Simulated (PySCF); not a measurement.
# How methods differ on the ionisation energy of No⁶¹⁺

No⁶¹⁺ [Kr] 4d5 (6S) → No⁶²⁺ [Kr] 4d4 (5D), as a difference of total energies. Computed with PySCF 2.14 in an even-tempered Gaussian basis (18 s from 9.5 bohr⁻², ratio 2.5; 14 p from 12 bohr⁻², ratio 2.5; 8 d from 12 bohr⁻², ratio 2.5; 4 f from 54 bohr⁻², ratio 2.7; 3 g from 81 bohr⁻², ratio 2.7), with the spin-free X2C one-electron Hamiltonian (Gaussian nucleus). The calculations carry no spin-orbit coupling.

| method | ionisation energy (eV) |
| --- | --- |
| UHF | 4101.6 |
| PW91 | 4101.0 |
| MN15 | 4097.3 |

Spin-orbit coupling is strong in these open shells (close to jj coupling). The scalar numbers leave it out and a first-order estimate fails, so it can dominate the gap to the real levels.

Breit and QED terms and the two-electron picture change are absent.

For comparison: 4045 ± 12 eV (theoretical estimate listed by NIST; NIST Atomic Spectra Database, ionization energies).
